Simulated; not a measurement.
Program: an electronic-structure code.

Input:

```yaml
crystal:
  periodic: [false, false, false]
  atoms:
    - { symbol: Si, position_ang: [-0.6172, -0.057, 0.1251] }
    - { symbol: H, position_ang: [-0.5758, -0.81, 1.8453] }
    - { symbol: C, position_ang: [0.0004, -1.6834, -0.6266] }
    - { symbol: C, position_ang: [-0.2795, 1.2967, -1.2013] }
    - { symbol: H, position_ang: [-2.064, 0.092, 0.3212] }
    - { symbol: H, position_ang: [0.232, -0.307, 2.0915] }
    - { symbol: "N", position_ang: [0.922, 0.6302, 1.414] }
    - { symbol: H, position_ang: [-0.0423, -1.6488, -1.7095] }
    - { symbol: H, position_ang: [-0.6057, -2.5204, -0.3003] }
    - { symbol: H, position_ang: [1.0253, -1.8923, -0.3411] }
    - { symbol: H, position_ang: [-0.4875, 2.2914, -0.815] }
    - { symbol: H, position_ang: [0.7515, 1.294, -1.5458] }
    - { symbol: H, position_ang: [-0.9108, 1.1587, -2.0765] }
    - { symbol: H, position_ang: [0.7694, 1.5803, 1.7255] }
    - { symbol: H, position_ang: [1.8824, 0.5759, 1.0935] }
magnetization:
  spin_polarized: true
basis:
  gaussian: { orbitals: "6-31G" }
hamiltonian:
  xc: pbe0
md:
  timestep: 0.5
  n_steps: 25
  ensemble: nve
  temperature: 30000.0
  initial_velocities: maxwell_boltzmann
  seed: 187785
```

Command:

```bash
$ dft run input.yaml --threads 1 --pin off --max-ram 2048MiB --backend cpu --events-out ev --progress --plain --runs-dir out
```

Problem. Is this a sound run?

Solution. The starting temperature is far beyond what bonds survive. The program accepted the input, but its numbers aren't properties of this system. The run was cut off at its time limit.

```
md step     0: t =     0.00 fs  T = 30000.0 K  F+E_penalty+E_count = -11608.80140543 eV  E_kin = 50.411400 eV  conserved = -11558.39000585 eV  (27 SCF iters)
md step     1: t =     0.50 fs  T = 29537.6 K  F+E_penalty+E_count = -11608.04252304 eV  E_kin = 49.634337 eV  conserved = -11558.40818572 eV  (30 SCF iters)
md step     2: t =     1.00 fs  T = 28363.5 K  F+E_penalty+E_count = -11606.01323339 eV  E_kin = 47.661398 eV  conserved = -11558.35183537 eV  (31 SCF iters)
md step     3: t =     1.50 fs  T = 26814.9 K  F+E_penalty+E_count = -11603.38651903 eV  E_kin = 45.059273 eV  conserved = -11558.32724602 eV  (32 SCF iters)
md step     4: t =     2.00 fs  T = 25288.7 K  F+E_penalty+E_count = -11600.79971016 eV  E_kin = 42.494622 eV  conserved = -11558.30508855 eV  (37 SCF iters)
md step     5: t =     2.50 fs  T = 23967.3 K  F+E_penalty+E_count = -11598.58874232 eV  E_kin = 40.274118 eV  conserved = -11558.31462384 eV  (41 SCF iters)
md step     6: t =     3.00 fs  T = 22740.7 K  F+E_penalty+E_count = -11596.54218671 eV  E_kin = 38.213046 eV  conserved = -11558.32914113 eV  (47 SCF iters)
md step     7: t =     3.50 fs  T = 21454.7 K  F+E_penalty+E_count = -11594.35598216 eV  E_kin = 36.052077 eV  conserved = -11558.30390508 eV  (142 SCF iters)
md step     8: t =     4.00 fs  T = 20134.1 K  F+E_penalty+E_count = -11592.12047803 eV  E_kin = 33.832932 eV  conserved = -11558.28754616 eV  (58 SCF iters)
md step     9: t =     4.50 fs  T = 18881.5 K  F+E_penalty+E_count = -11590.00450121 eV  E_kin = 31.728103 eV  conserved = -11558.27639790 eV  (58 SCF iters)
md step    10: t =     5.00 fs  T = 17774.2 K  F+E_penalty+E_count = -11588.13893630 eV  E_kin = 29.867416 eV  conserved = -11558.27151985 eV  (57 SCF iters)
Error: SIGTERM received: run cancelled behind 187 evaluations of the mean field
```

Cost: the PBE0/6-31G dynamics run behind this (15 atoms in its input) was stopped at its time limit after 90 s of wall time on one thread of Arm Neoverse V2, with a peak memory of 0.23 GiB. The host was shared, and the program was a development build.
